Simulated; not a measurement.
Gas-phase electronic energies from the program, PBE0-D4/def2-TZVP geometries. CCSD(T)/CBS adds triple-zeta CCSD(T) − MP2 to the extrapolated MP2 energy (def2 sets, frozen cores). This one scheme is used for every species. DFT in def2-TZVPP. B3LYP here is the variant with VWN-RPA as its local correlation; programs differ in this. HSE06 is defined as in plane-wave codes. Each species was taken in one conformer, which may not be the lowest.

Consider the ligand exchange at a B–C bond: `BC(C)(F)[SiH3]` + `O[Si](O)(O)O` → `BO[Si](O)(O)O` + `CC(F)[SiH3]`.

```json
{"level": "LDA (SPW92)", "ΔE (kJ/mol)": "-96.1", "difference from CCSD(T)/CBS": "24.3"}
{"level": "PBE-D4", "ΔE (kJ/mol)": "-104.5", "difference from CCSD(T)/CBS": "15.9"}
{"level": "revPBE-D4", "ΔE (kJ/mol)": "-104.1", "difference from CCSD(T)/CBS": "16.3"}
{"level": "BLYP-D4", "ΔE (kJ/mol)": "-120.9", "difference from CCSD(T)/CBS": "-0.5"}
{"level": "r2SCAN-D4", "ΔE (kJ/mol)": "-112.6", "difference from CCSD(T)/CBS": "7.8"}
{"level": "B97M-V", "ΔE (kJ/mol)": "-119.1", "difference from CCSD(T)/CBS": "1.3"}
{"level": "PBE0-D4", "ΔE (kJ/mol)": "-110.9", "difference from CCSD(T)/CBS": "9.5"}
{"level": "B3LYP-D4", "ΔE (kJ/mol)": "-125.1", "difference from CCSD(T)/CBS": "-4.7"}
{"level": "r2SCANh-D4", "ΔE (kJ/mol)": "-114.2", "difference from CCSD(T)/CBS": "6.2"}
{"level": "r2SCAN0-D4", "ΔE (kJ/mol)": "-116.4", "difference from CCSD(T)/CBS": "4.0"}
{"level": "HSE06-D4", "ΔE (kJ/mol)": "-110.8", "difference from CCSD(T)/CBS": "9.6"}
{"level": "BHLYP-D4", "ΔE (kJ/mol)": "-133.6", "difference from CCSD(T)/CBS": "-13.2"}
{"level": "CAM-B3LYP-D4", "ΔE (kJ/mol)": "-129.2", "difference from CCSD(T)/CBS": "-8.8"}
{"level": "ωB97M-V", "ΔE (kJ/mol)": "-117.7", "difference from CCSD(T)/CBS": "2.7"}
{"level": "B2PLYP", "ΔE (kJ/mol)": "-127.5", "difference from CCSD(T)/CBS": "-7.1"}
{"level": "PBE-QIDH", "ΔE (kJ/mol)": "-117.7", "difference from CCSD(T)/CBS": "2.7"}
{"level": "BLYP", "ΔE (kJ/mol)": "-126.1", "difference from CCSD(T)/CBS": "-5.7"}
{"level": "r2SCAN", "ΔE (kJ/mol)": "-112.9", "difference from CCSD(T)/CBS": "7.5"}
{"level": "PBE0", "ΔE (kJ/mol)": "-112.6", "difference from CCSD(T)/CBS": "7.8"}
{"level": "B3LYP", "ΔE (kJ/mol)": "-128.7", "difference from CCSD(T)/CBS": "-8.3"}
{"level": "r2SCANh", "ΔE (kJ/mol)": "-114.6", "difference from CCSD(T)/CBS": "5.8"}
{"level": "r2SCAN0", "ΔE (kJ/mol)": "-116.9", "difference from CCSD(T)/CBS": "3.5"}
{"level": "HSE06", "ΔE (kJ/mol)": "-112.3", "difference from CCSD(T)/CBS": "8.1"}
{"level": "BHLYP", "ΔE (kJ/mol)": "-136.2", "difference from CCSD(T)/CBS": "-15.8"}
{"level": "CAM-B3LYP", "ΔE (kJ/mol)": "-130.8", "difference from CCSD(T)/CBS": "-10.4"}
{"level": "LC-ωPBE", "ΔE (kJ/mol)": "-118.0", "difference from CCSD(T)/CBS": "2.4"}
{"level": "RPA@PBE/def2-TZVPP", "ΔE (kJ/mol)": "-126.3", "difference from CCSD(T)/CBS": "-5.9"}
{"level": "MP2/def2-SVP", "ΔE (kJ/mol)": "-142.2", "difference from CCSD(T)/CBS": "-21.8"}
{"level": "CCSD/def2-SVP", "ΔE (kJ/mol)": "-145.3", "difference from CCSD(T)/CBS": "-24.9"}
{"level": "CCSD(T)/def2-SVP", "ΔE (kJ/mol)": "-142.9", "difference from CCSD(T)/CBS": "-22.5"}
{"level": "HF/def2-TZVPP", "ΔE (kJ/mol)": "-155.0", "difference from CCSD(T)/CBS": "-34.6"}
{"level": "MP2/def2-TZVPP", "ΔE (kJ/mol)": "-121.0", "difference from CCSD(T)/CBS": "-0.6"}
{"level": "SCS-MP2/def2-TZVPP", "ΔE (kJ/mol)": "-128.8", "difference from CCSD(T)/CBS": "-8.4"}
{"level": "CCSD/def2-TZVPP", "ΔE (kJ/mol)": "-126.9", "difference from CCSD(T)/CBS": "-6.5"}
{"level": "HF/def2-QZVPP", "ΔE (kJ/mol)": "-156.6", "difference from CCSD(T)/CBS": "-36.2"}
{"level": "MP2/def2-QZVPP", "ΔE (kJ/mol)": "-120.4", "difference from CCSD(T)/CBS": "0.0"}
{"level": "SCS-MP2/def2-QZVPP", "ΔE (kJ/mol)": "-128.6", "difference from CCSD(T)/CBS": "-8.2"}
{"level": "HF/CBS(def2)", "ΔE (kJ/mol)": "-156.8", "difference from CCSD(T)/CBS": "-36.4"}
{"level": "MP2/CBS(def2)", "ΔE (kJ/mol)": "-119.1", "difference from CCSD(T)/CBS": "1.3"}
{"level": "CCSD/CBS(def2)", "ΔE (kJ/mol)": "-125.0", "difference from CCSD(T)/CBS": "-4.6"}
{"level": "CCSD(T)/CBS", "ΔE (kJ/mol)": "-120.4", "difference from CCSD(T)/CBS": "0"}
```

Largest T1 diagnostic among the species: 0.013.

From BLYP to BHLYP (50 % exact exchange), in def2-TZVPP and without D4, ΔE moves by −10.2 kJ/mol. Leaving LDA and LC-ωPBE aside and taking each functional with its dispersion term where it has one, the values spread over 29.5 kJ/mol, from BHLYP-D4 to revPBE-D4. LDA lies +10.5 kJ/mol from PBE without D4.

CCSD(T)/CBS has its own doubt, a few kJ/mol and more with outer-core shells, so smaller differences from it don't rank the levels.

Wall-clock times of runs on species here (9 to 13 atoms): revPBE-D4/def2-TZVPP single point (4 runs), 0.9 to 3.4 s each; BHLYP-D4/def2-TZVPP single point (4 runs), 1.2 to 5.5 s each; r2SCAN-D4/def2-TZVPP single point (4 runs), 1.8 to 7.5 s each; CCSD(T)/def2-SVP single point (4 runs), 2.2 to 9 s each; MP2/def2-QZVPP single point (3 runs), 10 to 36 s each; PBE0-D4/def2-TZVP vibrational analysis (4 runs), 74 s to 4.1 min each. They ran on 2 to 4 threads of AMD EPYC 9R45 or Arm Neoverse V1 (where recorded). Some hosts were shared, and the program was a development build.
